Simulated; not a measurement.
Sn3+, 47 electrons, occupied as [Kr] 4d10 5s1.

All-electron calculation, Dirac Kohn-Sham, PBE, spin-unpolarised, spherical densities, point nucleus. Program: a radial shooting solver on a logarithmic mesh with Libxc functionals.

Energy parts (eV):
part                       energy
total                 -168087.371
kinetic                176998.674
electron-nucleus      -406645.691
Hartree                 66034.881
exchange-correlation    -4475.235

Orbitals (lengths in bohr, moments of r in powers of bohr):
\begin{tabular}{lrrr}
orbital & occ. & eigenvalue (eV) & <r> \\ \hline
1s1/2 & 2 & -29025.15 & 0.02905 \\
2s1/2 & 2 & -4405.598 & 0.1251 \\
2p1/2 & 2 & -4117.045 & 0.1058 \\
2p3/2 & 4 & -3886.398 & 0.1112 \\
3s1/2 & 2 & -874.1213 & 0.3391 \\
3p1/2 & 2 & -756.9302 & 0.3299 \\
3p3/2 & 4 & -714.8110 & 0.3411 \\
3d3/2 & 4 & -507.7592 & 0.3125 \\
3d5/2 & 6 & -499.0657 & 0.3161 \\
4s1/2 & 2 & -163.3382 & 0.8183 \\
4p1/2 & 2 & -124.3714 & 0.8648 \\
4p3/2 & 4 & -116.7933 & 0.8942 \\
4d3/2 & 4 & -55.6846 & 1.073 \\
4d5/2 & 6 & -54.6221 & 1.086 \\
5s1/2 & 1 & -35.9534 & 2.121 \\
\end{tabular}

The highest occupied level is 5s1/2 at -35.953 eV. Summed over all electrons, <r^2> = 28.07 bohr^2, which gives a Langevin (diamagnetic) susceptibility term of -22.2 x 10^-6 cm^3/mol.

Cost: the calculation behind this needed 0.12 s of wall time on one thread (processor not recorded).
